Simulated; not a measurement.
Program: an electronic-structure code. Geometries: PBE0-D4/def2-TZVP. ΔE: electronic, gas phase. CCSD(T)/CBS is the MP2 limit (def2-TZVPP, def2-QZVPP) plus CCSD(T) − MP2 in def2-TZVPP, frozen cores. This one scheme is used for every species. DFT in def2-TZVPP. B3LYP here is the variant with VWN-RPA as its local correlation; programs differ in this. def2 core potentials past Kr. For Sn outer-core shells are correlated without core-valence functions, which leaves a few kJ/mol of doubt a bond. One conformer a species, not always the lowest.

`C#COC[SiH3]` + `[OH][Sn][OH]` → `[OH][Sn][O][SiH3]` + `C#COC`  (ligand exchange at the Si–C bond)

(1) Is it downhill or uphill in electronic energy at CCSD(T)/CBS, and by how much? (An estimate is asked.)

(2) What do these levels give: revPBE-D4, BLYP-D4, B97M-V, PBE, revPBE, BLYP, B3LYP, BHLYP, HF/def2-SVP, MP2/def2-SVP, SCS-MP2/def2-TZVPP, SCS-MP2/def2-QZVPP? (Estimate.)

Largest T1 diagnostic among the species: 0.018.

## Answers

(1) The calculation gave: Downhill: ΔE = -127.6 kJ/mol.

(2) Computed: revPBE-D4 -109.7, BLYP-D4 -122.3, B97M-V -132.2, PBE -111.3, revPBE -111.4, BLYP -122.8, B3LYP -128.9, BHLYP -139.0, HF/def2-SVP -151.7, MP2/def2-SVP -135.2, SCS-MP2/def2-TZVPP -135.5, SCS-MP2/def2-QZVPP -135.2 kJ/mol.

Leaving LDA and LC-ωPBE aside and taking each functional with its dispersion term where it has one, the values, not all of them listed here, spread over 31.0 kJ/mol, from BHLYP-D4 to revPBE-D4. In def2-TZVPP, CCSD(T) changes the Hartree–Fock value by +23.5 kJ/mol (the triples alone add +3.3 kJ/mol) and MP2 changes it by +20.4 kJ/mol. From BLYP to BHLYP (50 % exact exchange), in def2-TZVPP and without D4, ΔE moves by −16.2 kJ/mol.

Wall-clock times of runs on species here (5 to 11 atoms): revPBE-D4/def2-TZVPP single point (4 runs), 1 to 2.2 s each; BHLYP-D4/def2-TZVPP single point (4 runs), 1.4 to 5.5 s each; MP2/def2-QZVPP single point (3 runs), 6 to 21 s each; CCSD(T)/def2-TZVPP single point (4 runs), 16 s to 2.1 min each. They ran on 2 to 4 threads of Arm Neoverse V2 (where recorded). Some hosts were shared with other jobs. The program was a development build.
